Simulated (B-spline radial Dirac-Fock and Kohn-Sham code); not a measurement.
**Ionisation of each subshell: No³⁴⁺**

System: nobelium as No³⁴⁺, 1s2 2s2 2p6 3s2 3p6 3d10 4s2 4p6 4d10 4f14 5s2 5p6; nuclear rms radius 5.8989 fm (A = 259).

Model: Dirac-Fock (average of configuration) total-energy differences with a finite nucleus, the Breit interaction including its frequency dependence, and self-energy and vacuum-polarisation corrections. Program: a radial atomic solver. Electron correlation is not included. Energies are counted from the vacuum level.

All terms are in eV, carry their sign (relaxation lowers the binding energy) and add up to the binding energy; ⟨r⟩ is the mean radius of the orbital in the initial state.

```
subshell  −ε (Koopmans)  relaxation    Breit      QED  binding energy  ⟨r⟩ (bohr)
       K       151473.6      -98.14  -694.49  -372.09        150308.9       0.012
      L1        30549.2      -51.87   -91.75   -66.12         30339.5       0.048
      L2        29584.9      -58.54  -151.77    -8.98         29365.6       0.038
      L3        23091.8      -50.06   -73.64    -9.42         22958.7       0.050
      M1         8833.3      -23.90   -19.43   -15.47          8774.5       0.125
      M2         8391.4      -25.71   -32.18    -2.58          8330.9       0.117
      M3         6837.7      -21.39   -14.79    -2.67          6798.8       0.137
      M4         6159.8      -25.21   -13.88     0.97          6121.6       0.118
      M5         5867.7      -23.86    -9.37     0.29          5834.8       0.124
      N1         3170.5       -6.42    -5.20    -4.32          3154.5       0.268
      N2         2962.5       -6.70    -8.50    -0.62          2946.6       0.265
      N3         2525.3       -4.96    -3.55    -0.68          2516.1       0.301
      N4         2199.3       -5.48    -2.99     0.30          2191.1       0.294
      N5         2121.3       -5.01    -1.82     0.12          2114.6       0.305
      N6         1697.7       -6.08    -0.78     0.31          1691.2       0.284
      N7         1675.7       -5.80    -0.24     0.23          1669.9       0.289
      O1         1457.7       -0.80    -1.71    -1.36          1453.8       0.517
      O2         1358.6       -0.85    -2.63    -0.18          1355.0       0.524
      O3         1220.1       -0.60    -1.12    -0.21          1218.2       0.581
```

For the deepest level, K (1s), the Breit terms make up -0.462 % of the binding energy, QED -0.248 % and orbital relaxation -0.065 %.

Spin-orbit splittings: 2p 6406.9 eV, 3p 1532.1 eV, 3d 286.9 eV, 4p 430.5 eV, 4d 76.51 eV, 4f 21.27 eV, 5p 136.8 eV.

Going to the tabulated ground configuration of the next ion removes an electron from O3 (5p3/2), computed at 1218.2 eV. NIST lists 1220 ± 60 eV as the ionisation energy of this species (theoretical), +1.83 eV from the computed value, within the stated uncertainty.
